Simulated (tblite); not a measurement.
C5H8F2O.
SMILES with atom numbers: `[CH2:1]=[CH:2][C@H:3]([CH2:4][F:5])[O:6][CH2:7][F:8]` (hydrogens: H9, H10 on C1; H11 on C2; H12 on C3; H13, H14 on C4; H15, H16 on C7)

Computed geometry: GFN2-xTB, gas phase.

Give the optimised bond lengths and angles.

| bond | length (Å) | order |
| --- | --- | --- |
| C1=C2 | 1.318 | double |
| C2–C3 | 1.502 | single |
| C3–C4 | 1.541 | single |
| C4–F5 | 1.370 | single |
| C3–O6 | 1.428 | single |
| O6–C7 | 1.360 | single |
| C7–F8 | 1.382 | single |
| C1–H9 | 1.078 | single |
| C1–H10 | 1.076 | single |
| C2–H11 | 1.080 | single |
| C3–H12 | 1.101 | single |
| C4–H13 | 1.094 | single |
| C4–H14 | 1.094 | single |
| C7–H15 | 1.103 | single |
| C7–H16 | 1.095 | single |

Orders are formal, as drawn. A selection of angles:
| angle | degrees |
| --- | --- |
| C2–C1–H9 | 121.9 |
| C2–C1–H10 | 121.7 |
| H9–C1–H10 | 116.4 |
| C1–C2–C3 | 123.9 |
| C1–C2–H11 | 122.1 |
| C3–C2–H11 | 114.0 |
| C2–C3–C4 | 110.0 |
| C2–C3–O6 | 107.7 |
| C2–C3–H12 | 110.4 |
| C4–C3–O6 | 110.3 |
| C4–C3–H12 | 108.4 |
| O6–C3–H12 | 110.0 |
| C3–C4–F5 | 109.4 |
| C3–C4–H13 | 111.5 |
| C3–C4–H14 | 110.7 |
| F5–C4–H13 | 107.2 |
| F5–C4–H14 | 107.6 |
| H13–C4–H14 | 110.3 |
| C3–O6–C7 | 116.8 |
| O6–C7–F8 | 112.2 |
| O6–C7–H15 | 113.5 |
| O6–C7–H16 | 107.7 |
| F8–C7–H15 | 105.3 |
| F8–C7–H16 | 106.4 |
| H15–C7–H16 | 111.6 |

Torsions: C1–C2–C3–C4 -100° (anticlinal); C2–C3–C4–F5 66° (synclinal); C2–C3–O6–C7 -155° (antiperiplanar); C3–O6–C7–F8 -75° (synclinal).

Of the pairs four or more bonds apart, F8···H13 is among the closest relative to their van der Waals radii: 2.38 Å, 89 % of the sum of Bondi's values. The 2 C–O bonds span 1.360 Å (O6–C7, drawn single) to 1.428 Å (C3–O6, drawn single), a spread of 0.068 Å. O6 (ether oxygen) is bent (angle 116.8°). The 3 C–C bonds span 1.318 Å (C1=C2, drawn double) to 1.541 Å (C3–C4, drawn single), a spread of 0.223 Å.

Point group: C1 (no symmetry element, even within 0.4 Å). Its GFN2-xTB frequencies are all real (lowest 39 cm⁻¹). The numbers are those of one conformer. 3 starts were optimised and ended at 0.00, 0.43 and 0.55 kcal/mol (GFN2-xTB); the lowest of these is shown.

Wall times with 16 atoms in the input: GFN2-xTB harmonic vibrations run, 0.71 s; GFN2-xTB geometry optimisation, 1.3 s. They ran on one thread of Arm Neoverse N1. This isn't a like-for-like benchmark. The hosts were shared, so the times are rough.
